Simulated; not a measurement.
C8H18F2N4Zr⁺, that is cis-ZrF2(amdMe)2 with one electron fewer. Charge 1, multiplicity 2. Geometry PBE-D4/def2-SVP, that of the neutral singlet; atoms count from 1.

```xyz
33

Zr   -1.0630    0.1339    1.1243
F    -2.5081   -1.0483    1.6790
F    -1.3102    1.5941    2.3840
N    -1.2357   -0.5590   -1.0256
C    -1.3303   -1.7492   -1.8297
C    -1.4217    0.6756   -1.5097
C    -1.6292    0.9665   -2.9738
N    -1.4188    1.6022   -0.5393
C    -1.4877    3.0240   -0.7602
H    -2.3548   -1.9173   -2.2411
H    -1.0804   -2.6326   -1.2094
H    -0.6265   -1.7466   -2.6965
H    -2.6400    0.6262   -3.2855
H    -0.8982    0.4070   -3.5919
H    -1.5417    2.0441   -3.2012
H    -1.5084    3.5354    0.2218
H    -2.4046    3.3364   -1.3124
H    -0.6100    3.4246   -1.3228
N     0.4222   -1.3442    1.8654
C     0.4621   -2.6212    2.5332
C     1.5088   -0.6822    1.4216
C     2.9240   -1.1583    1.6178
N     1.1787    0.4563    0.8117
C     2.1320    1.3910    0.2759
H     0.9089   -3.4283    1.9050
H    -0.5733   -2.9309    2.7739
H     1.0315   -2.5933    3.4917
H     3.5682   -0.8601    0.7686
H     2.9741   -2.2557    1.7422
H     3.3508   -0.6954    2.5330
H     1.5912    2.1970   -0.2579
H     2.8368    0.9286   -0.4564
H     2.7532    1.8798    1.0643
```

In the def2 sets Zr takes a core potential; there is no spin–orbit coupling. Single mean-field runs in def2-TZVP are fitted with def2-universal-jkfit.

Estimate the Mulliken populations of the heavy atoms from the PBE0/def2-TZVP orbitals of the program.


| atom | charge (e) | spin (α − β) | d electrons |
| --- | --- | --- | --- |
| Zr1 | 1.47 | -0.04 | 1.72 |
| F2 | -0.45 | 0.00 | – |
| F3 | -0.44 | 0.00 | – |
| N4 | -0.32 | 0.31 | – |
| C5 | -0.35 | -0.02 | – |
| C6 | 0.43 | -0.10 | – |
| C7 | -0.40 | 0.01 | – |
| N8 | -0.35 | 0.28 | – |
| C9 | -0.39 | -0.02 | – |
| N19 | -0.36 | 0.25 | – |
| C20 | -0.38 | -0.01 | – |
| C21 | 0.43 | -0.09 | – |
| C22 | -0.39 | 0.00 | – |
| N23 | -0.34 | 0.28 | – |
| C24 | -0.35 | -0.02 | – |
Mulliken values depend strongly on the basis.

Where does the spin sit?

Summed by element: Zr -0.04, F 0.00, N 1.13, C -0.25, H 0.16, of 1 unpaired in all. Largest on single atoms: N4 0.31, N8 0.28, N23 0.28.

And the Mayer bond orders between heavy atoms (over 0.3)?

Zr1–F2 0.95 (1.95 Å); Zr1–F3 0.97 (1.94 Å); Zr1–N4 0.54 (2.27 Å); Zr1–N8 0.53 (2.25 Å); Zr1–N19 0.56 (2.22 Å); Zr1–N23 0.52 (2.29 Å); N4–C5 0.97 (1.44 Å); N4–C6 1.18 (1.34 Å); C6–C7 1.01 (1.51 Å); C6–N8 1.22 (1.34 Å); N8–C9 0.95 (1.44 Å); N19–C20 0.96 (1.44 Å); N19–C21 1.20 (1.35 Å); C21–C22 1.02 (1.51 Å); C21–N23 1.18 (1.33 Å); N23–C24 0.97 (1.44 Å).
